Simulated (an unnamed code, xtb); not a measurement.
One start, two levels: C2H8F2Si2 (intended: SMILES CC[SiH2][SiH](F)F), force-field geometry of the drawing.

```xyz
14

C      0.0088    -1.6217     1.5724
C     -0.5745    -0.5157     0.7036
Si     0.7340     0.2077    -0.4243
Si    -0.1784     1.8195    -1.6704
F     -1.4313     1.1714    -2.5941
F      0.9943     2.4728    -2.6906
H      0.4043    -2.4436     0.9382
H      0.8256    -1.2219     2.2106
H     -0.7854    -2.0330     2.2304
H     -1.3984    -0.9251     0.0820
H     -0.9788     0.2919     1.3495
H      1.8237     0.7724     0.3853
H      1.2653    -0.8468    -1.3005
H     -0.7095     2.8723    -0.7921
```
Charge 0, spin multiplicity 1.

With GFN2-xTB as run in xtb the first stationary point (very flat minimum (lowest mode 12 cm⁻¹; its symmetry is not resolved)) lies 10.9 kcal/mol below the start; the intended bonds are there; point group C1.

What does PBE0/def2-TZVP, restricted as run in the unnamed code give from the same start?

The same connectivity: the first stationary point (minimum) lies 9.84 kcal/mol below the start; the intended bonds are there; point group C1.
Bonds (Å): C1–C2 1.527, C1–H7 1.093, C1–H8 1.093, C1–H9 1.093, C2–Si3 1.882, C2–H10 1.095, C2–H11 1.095, Si3–Si4 2.346, Si3–H12 1.491, Si3–H13 1.490, Si4–F5 1.597, Si4–F6 1.595, Si4–H14 1.484; angles (°): C2–C1–H7 111.4, C2–C1–H8 111.5, C2–C1–H9 111.3, H7–C1–H8 107.4, H7–C1–H9 107.5, H8–C1–H9 107.5, C1–C2–Si3 113.3, C1–C2–H10 110.5, C1–C2–H11 110.3, Si3–C2–H10 108.0, Si3–C2–H11 108.3, H10–C2–H11 106.0, C2–Si3–Si4 111.5, C2–Si3–H12 110.6 (the first ones only). PBE0: Another start of this set ends 0.28 kcal/mol lower at this level (same bonds; that end against this one: another conformation, C–Si–Si–F torsions 58° against 58/175°; Cs). Bonds are judged by distance (1.2 times the sum of covalent radii, 1.32 for bridging hydrogen, 1.5 where pieces are held stiffly; atoms across a flat four-ring of two O, N, S or halogen bridges, and doubly bridged s-block atoms, are not joined).
